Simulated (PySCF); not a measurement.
Screening by computed properties: pick the candidate that meets the target.

Species are written as SMILES; each is one conformer at its optimised geometry, gas phase, non-relativistic unless stated. Electronic properties by PySCF.

Dipoles, sizes and rotational constants follow the conformer. The torsions of the flexible species, by atom-mapped SMILES:
- `[CH3:1]/[CH:2]=[C:3](/[CH3:4])[CH:5]([CH3:6])[CH3:7]`: C2–C3–C5–C6 139°
- `[CH3:1][C:2]([CH3:3])=[CH:4][CH:5]([CH3:6])[CH3:7]`: C2–C4–C5–C6 120°
- `[CH3:1][CH2:2][C:3]([CH3:4])=[C:5]([CH3:6])[CH3:7]`: C1–C2–C3–C4 -88°
- `[CH2:1]=[C:2]([CH3:3])[C:4]([CH3:5])([CH3:6])[CH3:7]`: C1–C2–C4–C5 107°

Problem. Wanted: electronic spatial extent ⟨r²⟩ about the centre of nuclear charge below 900 bohr² (PBE0/def2-SVPD) and HOMO–LUMO gap above 7.3 eV (PBE0/def2-SVPD), at GFN2-xTB geometries. Which candidate meets both?
A. `CC(C)=CC(C)C`
B. `CCC(C)=C(C)C`
C. `C/C=C(/C)C(C)C`
D. `C=C(C)C(C)(C)C`

Solution. D. Computed values:
```
       species  electronic spatial extent ⟨r²⟩ about the centre of nuclear charge  HOMO–LUMO gap
C=C(C)C(C)(C)C                                                          840 bohr²        7.63 eV
C/C=C(/C)C(C)C                                                          938 bohr²        7.26 eV
  CCC(C)=C(C)C                                                          961 bohr²        6.84 eV
  CC(C)=CC(C)C                                                         1073 bohr²        7.38 eV
```

Problem. Wanted: HOMO energy below -6.9 eV (PBE0/def2-SVPD) and smallest rotational constant above 1.7 GHz (GFN2-xTB), at GFN2-xTB geometries. Which candidate meets both?
A. `C=C(C)C(C)(C)C`
B. `CCC(C)=C(C)C`
C. `C/C=C(/C)C(C)C`
D. `CC(C)=CC(C)C`

Solution. A. Computed values:
| species | HOMO energy | smallest rotational constant |
| --- | --- | --- |
| C=C(C)C(C)(C)C | -7.07 eV | 1.891 GHz |
| CC(C)=CC(C)C | -6.69 eV | 1.341 GHz |
| C/C=C(/C)C(C)C | -6.59 eV | 1.576 GHz |
| CCC(C)=C(C)C | -6.25 eV | 1.415 GHz |

Run times: 4 timed runs behind this (TDDFT PBE0/def2-SVPD; inputs of 21 atoms) took 40 to 63 s of wall time each, on one thread of various Arm Neoverse and Intel Xeon processors. The hosts were shared, so the times are rough.
